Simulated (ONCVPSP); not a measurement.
# PBE ONCV dataset for polonium (Po), scalar-relativistic all-electron reference.

Po (Z = 84), optimised norm-conserving Vanderbilt (ONCV), made with ONCVPSP 4.0.1 (PBE, scalar-relativistic). Core [Xe] 4f14, reference 5d10 6s2 6p4. Waves: 6s: rc 1.60 bohr, ncon 4, nbas 8, qcut 4 1/bohr, 2 projectors, debl 1.4 Ha; 6p: rc 2.50 bohr, ncon 3, nbas 8, qcut 3.9 1/bohr, 2 projectors, debl 1.9 Ha; 5d: rc 1.80 bohr, ncon 5, nbas 9, qcut 7.8 1/bohr, local. Local part: the d channel. Core correction: Teter function, fcfact 3.25, rcfact 1.25.

All-electron outer shells of the reference configuration (PBE, scalar-relativistic, ld1.x):

| shell | level (eV) | outermost node (bohr) | outermost maximum (bohr) |
| --- | --- | --- | --- |
| 5s | -171.91 | 0.43 | 0.76 |
| 5p | -106.19 | 0.47 | 0.83 |
| 5d | -33.23 | 0.50 | 0.99 |
| 6s | -16.91 | 0.96 | 1.79 |
| 6p | -5.62 | 1.11 | 2.30 |

Question: Is a potential produced?

Answer: No. ONCVPSP 4.0.1 stopped with "test_data: rc < rc(lloc) for l = 0. Not allowed.": the input breaks a rule of the program: no channel may have a smaller radius than the local channel.

Run time: the ONCVPSP run behind this lasted 0.01 s of wall time on one thread (processor not recorded).
